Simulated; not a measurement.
Calculated with an electronic-structure code (gas phase, PBE0-D4/def2-TZVP geometries, no zero-point term in ΔE). CBS: MP2 limit from def2 TZ/QZ plus the TZ coupled-cluster correction, frozen cores. This one scheme is used for every species. DFT in def2-TZVPP. HSE06 is defined as in plane-wave codes. def2 core potentials past Kr. For Sn outer-core shells are correlated without core-valence functions, which leaves a few kJ/mol of doubt a bond. Each species was taken in one conformer, which may not be the lowest.

`[Cl][SnH]([Cl])[Cl]` + `CN[SiH2]F` → `C[NH][SnH]([Cl])[Cl]` + `F[SiH2]Cl`  (redistribution)

Problem. Is it downhill or uphill in electronic energy at CCSD(T)/CBS, and by how much? (Best estimate.)

Solution. Computed: Uphill: ΔE = +45.9 kJ/mol.

Problem. What do these levels give: r2SCAN-D4, r2SCANh-D4, BHLYP-D4, B2PLYP, PBE-QIDH, PBE, revPBE, HSE06, CAM-B3LYP, LC-ωPBE, CCSD(T)/def2-SVP, MP2/CBS(def2)? (An estimate is asked.)

Solution. The calculation gave: r2SCAN-D4 49.4, r2SCANh-D4 50.6, BHLYP-D4 56.7, B2PLYP 50.6, PBE-QIDH 49.5, PBE 49.3, revPBE 48.6, HSE06 52.4, CAM-B3LYP 55.8, LC-ωPBE 51.8, CCSD(T)/def2-SVP 51.9, MP2/CBS(def2) 43.7 kJ/mol.

Problem. What do rigid-rotor, harmonic-oscillator terms from PBE0-D4/def2-TZVP frequencies (298.15 K, 1 bar) make of the CCSD(T)/CBS value? (Estimate.)

Solution. The program gave: ΔZPE = -1.3 kJ/mol, ΔH = +44.7 kJ/mol, ΔS = 11 J/(mol·K), ΔG = +41.3 kJ/mol. Modes under 50 cm⁻¹ make the entropy rough.

Largest T1 diagnostic among the species: 0.012.

From BLYP to BHLYP (50 % exact exchange), in def2-TZVPP and without D4, ΔE moves by +5.9 kJ/mol. In def2-TZVPP, CCSD(T) changes the Hartree–Fock value by −17.1 kJ/mol (the triples alone add −2.5 kJ/mol) and MP2 changes it by −19.3 kJ/mol. At CCSD(T), def2-SVP lies +6.0 kJ/mol from the extrapolated value and def2-TZVPP −1.5 kJ/mol.

Wall-clock times of runs on species here (5 to 10 atoms): LC-wPBE/def2-TZVPP single point (2 runs), 1.5 to 1.8 s each; PBE0-D4/def2-TZVPP single point (4 runs), 2.2 to 3.2 s each; r2SCAN-D4/def2-TZVPP single point (4 runs), 3 to 5.5 s each; r2SCANh-D4/def2-TZVPP single point (4 runs), 2.5 to 4.9 s each; PBE0-D4/def2-TZVP relaxation (4 runs), 12 to 42 s each; PBE0-D4/def2-TZVP vibrational analysis (4 runs), 21 s to 3.2 min each. They ran on 2 to 4 threads of AMD EPYC 7R13 or Arm Neoverse V2 (where recorded). Some hosts were shared, and the program was a development build.
